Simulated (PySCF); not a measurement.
²⁹Si chemical shifts

- geometry from GFN2-xTB
- NMR shieldings at PBE0/pcSseg-1/GIAO
- code: PySCF 2.14.0 with density-fitted response routines
- no solvent, single conformer, no relativistic terms, equivalent nuclei averaged

Shieldings were converted by a linear fit to measured shifts: ²⁹Si (scatter 8.9 ppm rms, 25.8 ppm with the 6 outliers that the fit left out vs TMS, solution or neat liquid). Occasional misses reach two or three times the rms, and more in compound classes unlike the fitted ones.

(1) Give the ²⁹Si shifts of `FC[C@H]([SiH3])[SiH2]S`, `CCS[Si@H](F)[SiH3]`, `F[SiH](F)C[SiH2][SiH3]`, `C#C[Si@H](P)[Si](F)(F)F`, `C[Si@](F)([SiH3])[SiH2]F`, `O=C(F)c1cccc([SiH3])c1`, `N#C[Si]1(C(F)(F)F)[SiH2]C[SiH2]1`, `C[Si@@H](CF)S[SiH3]`.

(2) Order these by ²⁹Si shift, lowest first.
A. CN[SiH2]C/C(C)=C\SC
B. CSC(F)([SiH3])[SiH3]
C. CCN[SiH2][C@H](C)C(C)=S

Answers

(1) 
| compound | environment | δ (ppm) |
| --- | --- | --- |
| [F:1][CH2:2][C@H:3]([SiH3:4])[SiH2:5][SH:6] | Si5: silicon bonded to C, S, 2 H | -26.6 |
| [F:1][CH2:2][C@H:3]([SiH3:4])[SiH2:5][SH:6] | Si4: silicon bonded to C, 3 H | -63.3 |
| [CH3:1][CH2:2][S:3][Si@H:4]([F:5])[SiH3:6] | Si4: silicon bonded to F, S, Si, H | 28.3 |
| [CH3:1][CH2:2][S:3][Si@H:4]([F:5])[SiH3:6] | Si6: silicon bonded to Si, 3 H | -104.9 |
| [F:1][SiH:2]([F:3])[CH2:4][SiH2:5][SiH3:6] | Si2: silicon bonded to C, 2 F, H | -8.4 |
| [F:1][SiH:2]([F:3])[CH2:4][SiH2:5][SiH3:6] | Si5: silicon bonded to C, Si, 2 H | -73.7 |
| [F:1][SiH:2]([F:3])[CH2:4][SiH2:5][SiH3:6] | Si6: silicon bonded to Si, 3 H | -103.3 |
| [CH:1]#[C:2][Si@H:3]([PH2:4])[Si:5]([F:6])([F:7])[F:8] | Si5: silicon bonded to 3 F, Si | -44.0 |
| [CH:1]#[C:2][Si@H:3]([PH2:4])[Si:5]([F:6])([F:7])[F:8] | Si3: silicon bonded to C, P, Si, H | -78.6 |
| [CH3:1][Si@:2]([F:3])([SiH3:4])[SiH2:5][F:6] | Si2: silicon bonded to C, F, 2 Si | 28.8 |
| [CH3:1][Si@:2]([F:3])([SiH3:4])[SiH2:5][F:6] | Si5: silicon bonded to F, Si, 2 H | -3.3 |
| [CH3:1][Si@:2]([F:3])([SiH3:4])[SiH2:5][F:6] | Si4: silicon bonded to Si, 3 H | -100.7 |
| O=C(F)c1cccc([SiH3])c1 | silicon bonded to C, 3 H | -62.5 |
| [N:1]#[C:2][Si:3]1([C:4]([F:5])([F:6])[F:7])[SiH2:8][CH2:9][SiH2:10]1 | Si3: silicon bonded to 2 C, 2 Si, in a 4-membered ring | -27.5 |
| [N:1]#[C:2][Si:3]1([C:4]([F:5])([F:6])[F:7])[SiH2:8][CH2:9][SiH2:10]1 | Si8/10: silicon bonded to C, Si, 2 H, in a 4-membered ring (×2) | -40.4 |
| [CH3:1][Si@@H:2]([CH2:3][F:4])[S:5][SiH3:6] | Si2: silicon bonded to 2 C, S, H | -10.3 |
| [CH3:1][Si@@H:2]([CH2:3][F:4])[S:5][SiH3:6] | Si6: silicon bonded to S, 3 H | -53.7 |

(2) B (-60.0 ppm, silicon bonded to C, 3 H), A (-35.3 ppm, silicon bonded to C, N, 2 H), C (-22.4 ppm, silicon bonded to C, N, 2 H).

Time and hardware: 11 timed runs behind this (PBE0/pcSseg-1 NMR shielding; inputs of 12 to 24 atoms) took 19 s to 3.2 min of wall time each (median 43 s), on one thread of various Arm Neoverse and Intel Xeon processors. The hosts were shared, so the times are rough.
